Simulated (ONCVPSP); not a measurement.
**Plane-wave convergence, ONCV potential for plutonium**

```json
{"Element": "Pu", "Generator": "ONCVPSP 4.0.1", "Type": "optimised norm-conserving Vanderbilt (ONCV)", "Functional": "PBE", "Relativity": "scalar-relativistic", "Frozen core": "[Xe] 4f14 5d10", "Valence charge": "16", "Reference configuration": "5f5 6s2 6p6 6d1 7s2", "Partial waves": "6s+7s: rc 2.65 bohr, ncon 3, nbas 6, qcut 5.5 1/bohr, 2 projectors; 6p: rc 2.85 bohr, ncon 3, nbas 6, qcut 6 1/bohr, 2 projectors, debl 2.3 Ha; 6d: rc 4.00 bohr, ncon 4, nbas 8, qcut 4.7 1/bohr, 2 projectors, debl 3.5 Ha; 5f: rc 1.55 bohr, ncon 3, nbas 8, qcut 9.1 1/bohr, local", "Local potential": "the f channel", "Core correction": "polynomial model core, fcfact 0.45"}
```

Task: For each optimised wave give the share of its norm inside rc, the residual kinetic energy above qcut (Ha) and the cutoffs (Ha) for errors of 10, 1, 0.1 and 0.01 mHa per electron.

Result:

```json
{"wave": "6s", "norm inside rc": "0.989", "residual KE": "8.5e-08", "10 mHa": "4.2", "1 mHa": "8.0", "0.1 mHa": "10.1", "0.01 mHa": "11.6"}
{"wave": "7s", "norm inside rc": "0.153", "residual KE": "4.8e-08", "10 mHa": "2.7", "1 mHa": "8.0", "0.1 mHa": "10.3", "0.01 mHa": "12.1"}
{"wave": "6p", "norm inside rc": "0.954", "residual KE": "2.0e-08", "10 mHa": "3.9", "1 mHa": "5.2", "0.1 mHa": "8.8", "0.01 mHa": "11.2"}
{"wave": "p projector 2", "norm inside rc": "0.161", "residual KE": "2.1e-08", "10 mHa": "4.1", "1 mHa": "8.6", "0.1 mHa": "11.9", "0.01 mHa": "13.9"}
{"wave": "6d", "norm inside rc": "0.758", "residual KE": "5.9e-10", "10 mHa": "3.7", "1 mHa": "5.2", "0.1 mHa": "6.5", "0.01 mHa": "7.7"}
{"wave": "d projector 2", "norm inside rc": "0.202", "residual KE": "3.1e-06", "10 mHa": "6.7", "1 mHa": "8.7", "0.1 mHa": "9.9", "0.01 mHa": "11.4"}
{"wave": "5f", "norm inside rc": "0.715", "residual KE": "1.3e-04", "10 mHa": "32.2", "1 mHa": "37.0", "0.1 mHa": "44.7", "0.01 mHa": "154.5"}
```

The occupied waves need 37 Ha and 45 Ha for 1 and 0.1 mHa. Note: ghosts flagged at negative energy: s at -107.5 eV; GHOST(+) flagged for p at 19.1 eV, d at 115.6 eV. A true bound ghost makes a file unfit for plane-wave use.

Run time: the ONCVPSP run behind this needed 13 s on one thread (processor not recorded).
